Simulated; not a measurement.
Reaction (isomerisation): `N=C=C[SiH2][SiH3]` → `[SiH3]C1=CN1[SiH3]`

Program: an electronic-structure code. Geometries: PBE0-D4/def2-TZVP. ΔE: electronic, gas phase. CCSD(T)/CBS is the MP2 limit (def2-TZVPP, def2-QZVPP) plus CCSD(T) − MP2 in def2-TZVPP, frozen cores. Functionals use def2-TZVPP. B3LYP here is the variant with VWN-RPA as its local correlation; programs differ in this. Each species was taken in one conformer, which may not be the lowest.

```json
{"level": "PBE0-D4", "ΔE (kJ/mol)": "211.5"}
{"level": "B3LYP-D4", "ΔE (kJ/mol)": "206.9"}
{"level": "B2PLYP", "ΔE (kJ/mol)": "200.3"}
{"level": "B3LYP", "ΔE (kJ/mol)": "210.3"}
{"level": "SCS-MP2/def2-TZVPP", "ΔE (kJ/mol)": "181.1"}
{"level": "CCSD/def2-TZVPP", "ΔE (kJ/mol)": "196.0"}
{"level": "CCSD(T)/def2-TZVPP", "ΔE (kJ/mol)": "193.1"}
{"level": "HF/CBS(def2)", "ΔE (kJ/mol)": "209.1"}
```

(1) What does CCSD(T)/CBS give? (An estimate is asked.)

Largest T1 diagnostic among the species: 0.015.

Results:

(1) The calculation gave: +187.5 kJ/mol. The listed levels differ from it by 24.0, 19.4, 12.8, 22.8, -6.4, 8.5, 5.6, 21.6 kJ/mol.

The D4 term adds −3.4 kJ/mol with B3LYP and −1.7 kJ/mol with PBE0; it sums over pairs of atoms, weighted by their polarisabilities, and B3LYP, whose exchange is more repulsive, gets the larger term. In def2-TZVPP, CCSD(T) changes the Hartree–Fock value by −18.9 kJ/mol (the triples alone add −2.9 kJ/mol) and MP2 changes it by −30.1 kJ/mol.

CCSD(T)/CBS has its own doubt, a few kJ/mol and more with outer-core shells, so smaller differences from it don't rank the levels.

Wall times of runs on species here (12 atoms): PBE0-D4/def2-TZVPP single point (2 runs), 1.9 to 3.4 s each; MP2/def2-QZVPP single point (2 runs), 15 to 28 s each; PBE0-D4/def2-TZVP relaxation (2 runs), 38 to 45 s each; CCSD(T)/def2-TZVPP single point (2 runs), 46 s to 2.9 min each. They ran on 4 threads of Arm Neoverse V2 or Intel Xeon 6975P-C. The hosts were shared with other jobs. The program was a development build.
